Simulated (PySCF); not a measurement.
C₂H₉BO, singlet, at a GFN2-xTB geometry. Base run: CAMB3LYP/6-31G, polarisability run with PySCF.

Here is a job for PySCF.
```python
from pyscf import gto, scf, dft
from pyscf.prop import polarizability

mol = gto.Mole()
mol.atom = '''
    B    -0.38951641    0.18300754    0.31977107
    H    -1.31194046    0.14607353    1.06109109
    C     1.03211998    0.53949961    1.00766988
    H     1.24757360   -0.07460530    1.88470320
    H     1.03614389    1.57095222    1.35059752
    H     1.87720620    0.43946483    0.32360502
    C    -0.65392244    0.91208447   -1.09423737
    H    -0.86884677    1.96744184   -0.94667683
    H    -1.50862483    0.49039239   -1.62091905
    H     0.20409887    0.86144324   -1.76733701
    O    -0.20781677   -1.47608313   -0.12908169
    H     0.33090313   -1.82377526    0.59021872
    H     0.33441745   -1.39326456   -0.92207953
'''
mol.basis = '6-31g'
mol.verbose = 4
mol.build()

mf = dft.RKS(mol)
mf.xc = 'camb3lyp'
mf.kernel()
alpha = mf.Polarizability().polarizability()[2, 2]
print('alpha_zz =', alpha)
```

Variants of this job, named by their change:

```
change                                         alpha_zz (bohr³)  basis functions  core-seconds (rough)
---------------------------------------------  ----------------  ---------------  --------------------
base                                                      40.36               54                    20
functional = lda,vwn                                      42.49               54                     5
basis = cc-pVDZ                                      (withheld)              101                    40
functional = hf                                           39.44               54                   0.6
finite field (a.u.) = 0.005; conv_tol = 1e-11             40.36               54                    20
finite field (a.u.) = 0.001; conv_tol = 1e-11             40.36               54                    20
basis = 6-31+G*                                      (withheld)       (withheld)                    40
finite field (a.u.) = 2e-4; conv_tol = 1e-11              40.36               54                    20
basis = def2-SVP                                          43.41              101                    40
functional = pbe                                          41.98               54                     9
finite field (a.u.) = 0.02; conv_tol = 1e-11              40.42               54                    20
basis = STO-3G                                            21.16               29                     6
```

Q: Fill in the missing entries.

A: 
- basis = cc-pVDZ, alpha_zz (bohr³): 44.30
- basis = 6-31+G*, alpha_zz (bohr³): 47.51
- basis = 6-31+G*, basis functions: 90

Finite-field rows take the second difference of the energy in a field along z; a small field with loose convergence shows SCF noise divided by the square of the field, and a large one adds hyperpolarisability.
